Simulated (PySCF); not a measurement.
How the spin-state energies of [ZnH2]+, started from a rough parent molecule geometry depend on the method. Geometries: PBE0-D3(BJ)/def2-SVP (PySCF; unrestricted). Single points in def2-TZVP with PySCF; singlets are restricted closed-shell determinants, CCSD(T) of open shells rests on UHF. Energies in kcal/mol relative to the doublet. Only these multiplicities were tried. The multiplicity alone is fixed; the spatial state is the one that the search reached. Each multiplicity was relaxed separately from H–Zn–H. The doublet kept both Zn–H bonds and bent; a Zn+···H2 complex was not tried. The quartet broke both bonds and fell apart into Zn+ and two loosely held H atoms, so its energy is essentially that of dissociation, not of a bound quartet molecule.

PBE0-D3(BJ)/def2-SVP geometry of the lower of the two states:

```xyz
3

Zn     0.2468     0.0319    -0.2489
H      0.1689    -1.5462     0.2203
H     -0.4128     1.5179     0.0212
```
Charge +1, spin multiplicity 2.

```csv
method,quartet,lowest
PBE0-D3(BJ),67.8,doublet
B3LYP,74.4,doublet
PBE,[?],[?]
r2SCAN,75.5,doublet
TPSSh,77.4,doublet
"CCSD(T), frozen core",62.6,doublet
```

Question: What belongs in the gaps?

Answer: 
- PBE, quartet: 74.3
- PBE, lowest: doublet

All methods put the doublet lowest.
